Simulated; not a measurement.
Steps of a relaxation of `CB[CH](F)[SbH2]` with RKS PBE-D4/def2-SVP.

```sh
$ dft run in.yaml --threads 4 --pin off --events-out ev --progress --plain --max-ram 10444MiB
```

```yaml
crystal:
  periodic: [false, false, false]
  atoms:
    - {symbol: C, position_ang: [-1.351100, 0.627200, 0.808000]}
    - {symbol: B, position_ang: [0.172600, 0.541100, 0.953100]}
    - {symbol: C, position_ang: [1.050000, 0.086800, -0.283500]}
    - {symbol: F, position_ang: [2.489500, 0.189500, 0.080200]}
    - {symbol: Sb, position_ang: [0.640500, -1.971900, -0.826200]}
    - {symbol: H, position_ang: [-1.836800, 1.077100, 1.737500]}
    - {symbol: H, position_ang: [-1.811000, -0.320400, 0.579600]}
    - {symbol: H, position_ang: [-1.595800, 1.388500, -0.039200]}
    - {symbol: H, position_ang: [0.688900, 0.879900, 2.014300]}
    - {symbol: H, position_ang: [0.892600, 0.746500, -1.117100]}
    - {symbol: H, position_ang: [-0.858100, -1.482600, -1.598200]}
    - {symbol: H, position_ang: [1.595800, -1.816800, -2.274600]}
basis:
  gaussian: {orbitals: def2-SVP}
hamiltonian: {xc: pbe, dispersion: d4}
relax: {f_tol: 0.03, max_steps: 200}
```

Positions (Å) and forces (eV/Å) along the path, 11 of 29 steps:

```xyz
12
step=1 energy=-12106.4487 eV
C    -1.351    0.627    0.808   -1.085    2.624    0.395
B     0.173    0.541    0.953    0.959   -0.046   -0.357
C     1.050    0.087   -0.283    1.887    0.692    2.747
F     2.490    0.190    0.080   -1.595   -0.384   -0.693
Sb    0.640   -1.972   -0.826   -0.072   -0.627   -0.239
H    -1.837    1.077    1.738    0.275   -0.574   -0.762
H    -1.811   -0.320    0.580   -0.650   -0.859   -0.395
H    -1.596    1.389   -0.039    0.210   -1.115    0.776
H     0.689    0.880    2.014    0.179   -0.205   -0.261
H     0.893    0.747   -1.117   -0.166    0.600   -1.154
H    -0.858   -1.483   -1.598    0.242   -0.090   -0.051
H     1.596   -1.817   -2.275   -0.185   -0.016   -0.008
12
step=2 energy=-12106.6950 eV
C    -1.389    0.681    0.847   -0.365    0.996   -0.008
B     0.166    0.623    0.971    0.587   -0.571   -0.001
C     1.066    0.134   -0.216    1.329    0.232    0.474
F     2.501    0.117    0.048   -1.350    0.118   -0.095
Sb    0.697   -1.999   -0.801   -0.208   -0.045   -0.196
H    -1.900    1.070    1.763    0.162   -0.184   -0.278
H    -1.845   -0.284    0.575   -0.101   -0.272   -0.111
H    -1.649    1.386    0.004    0.023   -0.341    0.274
H     0.730    0.885    2.025   -0.008    0.040   -0.099
H     0.918    0.728   -1.138   -0.071    0.027   -0.245
H    -0.716   -1.554   -1.707   -0.210   -0.072    0.146
H     1.499   -1.843   -2.336    0.212    0.073    0.141
12
step=3 energy=-12106.7886 eV
C    -1.381    0.681    0.828   -0.049    0.068   -0.046
B     0.183    0.578    0.974    0.299   -0.026   -0.098
C     1.096    0.158   -0.218    0.790    0.331    0.047
F     2.506    0.163    0.038   -1.020   -0.017   -0.078
Sb    0.655   -1.986   -0.783    0.009   -0.088   -0.143
H    -1.900    1.036    1.740    0.037   -0.034   -0.011
H    -1.851   -0.278    0.516    0.038    0.007    0.032
H    -1.625    1.387    0.001   -0.011   -0.003   -0.005
H     0.755    0.844    2.021   -0.071   -0.096    0.022
H     0.923    0.740   -1.156   -0.039   -0.158    0.096
H    -0.803   -1.581   -1.645   -0.015    0.025    0.084
H     1.521   -1.797   -2.281    0.032   -0.008    0.101
12
step=11 energy=-12106.9052 eV rejected
C    -1.360    0.708    0.788   -0.063    0.057    0.008
B     0.206    0.417    0.848    0.077   -0.251   -0.075
C     1.092    0.457   -0.389   -0.113   -0.191    0.116
F     2.447    0.426   -0.275    0.042    0.062   -0.004
Sb    0.457   -1.942   -0.450    0.059    0.372    0.006
H    -1.796    0.811    1.801    0.015    0.000   -0.029
H    -1.959   -0.069    0.265    0.023    0.012    0.013
H    -1.556    1.652    0.234   -0.010   -0.008    0.022
H     0.780    0.169    1.900   -0.025    0.036   -0.018
H     0.795    0.824   -1.390   -0.011   -0.016   -0.063
H    -0.753   -1.626   -1.662    0.074    0.014    0.022
H     1.723   -1.882   -1.636   -0.068   -0.087    0.001
12
step=13 energy=-12106.9212 eV
C    -1.362    0.697    0.785   -0.029    0.007    0.004
B     0.204    0.403    0.843    0.066   -0.014   -0.009
C     1.092    0.456   -0.390   -0.076   -0.066    0.030
F     2.448    0.448   -0.272    0.081    0.038    0.007
Sb    0.463   -1.899   -0.431   -0.034    0.045   -0.127
H    -1.795    0.800    1.800    0.013   -0.009   -0.015
H    -1.962   -0.080    0.264   -0.003    0.004    0.005
H    -1.557    1.642    0.233    0.002   -0.009    0.010
H     0.780    0.169    1.896   -0.018    0.011   -0.011
H     0.793    0.811   -1.396   -0.009    0.014   -0.024
H    -0.733   -1.560   -1.651    0.051   -0.021    0.054
H     1.706   -1.942   -1.647   -0.045   -0.001    0.075
12
step=15 energy=-12106.9244 eV
C    -1.360    0.691    0.794   -0.044   -0.003   -0.004
B     0.208    0.395    0.833    0.076   -0.026   -0.019
C     1.085    0.465   -0.407   -0.089   -0.012    0.055
F     2.440    0.469   -0.304    0.053    0.006   -0.009
Sb    0.410   -1.893   -0.425    0.014    0.054   -0.121
H    -1.781    0.778    1.815    0.010   -0.003   -0.008
H    -1.972   -0.074    0.268    0.004    0.012    0.002
H    -1.559    1.646    0.260    0.002    0.000    0.011
H     0.796    0.162    1.879   -0.017    0.008   -0.010
H     0.771    0.819   -1.409    0.007   -0.012   -0.015
H    -0.695   -1.523   -1.719    0.049   -0.027    0.054
H     1.734   -1.989   -1.550   -0.066    0.004    0.065
12
step=18 energy=-12106.9338 eV
C    -1.358    0.695    0.795   -0.041   -0.085    0.034
B     0.213    0.385    0.809   -0.026    0.042    0.000
C     1.069    0.480   -0.438    0.019   -0.014   -0.071
F     2.425    0.495   -0.368    0.001   -0.002    0.021
Sb    0.371   -1.891   -0.389   -0.013   -0.002    0.039
H    -1.784    0.633    1.816   -0.015    0.003   -0.032
H    -1.976    0.030    0.152    0.038    0.052   -0.003
H    -1.537    1.724    0.416    0.031    0.001    0.031
H     0.814    0.167    1.850    0.004    0.011    0.004
H     0.735    0.807   -1.443   -0.018   -0.010    0.004
H    -0.650   -1.555   -1.750   -0.003    0.008   -0.009
H     1.756   -2.025   -1.417    0.024   -0.004   -0.018
12
step=19 energy=-12106.9404 eV
C    -1.357    0.697    0.797   -0.135   -0.012    0.044
B     0.214    0.383    0.797   -0.061    0.074    0.001
C     1.059    0.482   -0.456    0.062   -0.002   -0.094
F     2.414    0.506   -0.403   -0.028   -0.007    0.030
Sb    0.353   -1.892   -0.369   -0.016   -0.006    0.040
H    -1.790    0.552    1.812    0.015    0.032   -0.184
H    -1.973    0.092    0.090    0.090    0.129    0.074
H    -1.526    1.764    0.504    0.065   -0.205    0.102
H     0.823    0.172    1.834    0.014    0.020    0.009
H     0.713    0.793   -1.464   -0.024   -0.009    0.016
H    -0.624   -1.560   -1.763    0.001   -0.005   -0.013
H     1.772   -2.044   -1.346    0.016   -0.009   -0.024
12
step=23 energy=-12107.0023 eV
C    -1.350    0.706    0.764    0.152   -0.243   -0.026
B     0.232    0.461    0.757   -0.115    0.162    0.246
C     1.064    0.468   -0.508   -0.134    0.105   -0.178
F     2.412    0.565   -0.476    0.177   -0.088    0.078
Sb    0.380   -1.877   -0.242   -0.009   -0.212    0.068
H    -1.868    0.081    1.524    0.016    0.096   -0.062
H    -1.840    0.537   -0.216   -0.071    0.070   -0.030
H    -1.535    1.767    1.046    0.065   -0.046    0.007
H     0.841    0.364    1.819   -0.014    0.029   -0.131
H     0.704    0.631   -1.544   -0.088    0.111    0.042
H    -0.691   -1.648   -1.587    0.020   -0.004   -0.011
H     1.730   -2.109   -1.302    0.003    0.020   -0.003
12
step=25 energy=-12107.0176 eV
C    -1.344    0.713    0.758    0.004    0.031    0.000
B     0.229    0.483    0.768   -0.044   -0.084    0.037
C     1.040    0.450   -0.512    0.020    0.005    0.027
F     2.394    0.517   -0.492    0.063   -0.003   -0.007
Sb    0.397   -1.922   -0.236    0.081    0.116   -0.036
H    -1.889    0.054    1.464   -0.011    0.018    0.006
H    -1.828    0.641   -0.239    0.005    0.000   -0.001
H    -1.512    1.753    1.121    0.000   -0.035    0.009
H     0.847    0.406    1.822   -0.028   -0.007   -0.062
H     0.659    0.656   -1.531   -0.038    0.008   -0.029
H    -0.674   -1.720   -1.588    0.015   -0.012    0.018
H     1.759   -2.086   -1.302   -0.067   -0.036    0.038
12
step=29 energy=-12107.0213 eV
C    -1.344    0.711    0.753    0.003   -0.003    0.001
B     0.227    0.467    0.759   -0.004    0.000   -0.003
C     1.041    0.467   -0.520    0.006    0.005   -0.002
F     2.395    0.534   -0.506    0.000    0.003   -0.001
Sb    0.401   -1.904   -0.216   -0.004   -0.004    0.005
H    -1.900    0.042    1.442   -0.001   -0.001   -0.001
H    -1.826    0.670   -0.246   -0.001    0.002    0.001
H    -1.501    1.742    1.146    0.001    0.001   -0.002
H     0.847    0.376    1.807    0.001    0.000    0.002
H     0.652    0.675   -1.538   -0.002   -0.002    0.003
H    -0.669   -1.730   -1.570   -0.002    0.000   -0.002
H     1.755   -2.105   -1.276    0.003   -0.001   -0.002
```

Run time 43 s (4 threads of a server CPU on a shared host); peak host memory 0.18 GiB.
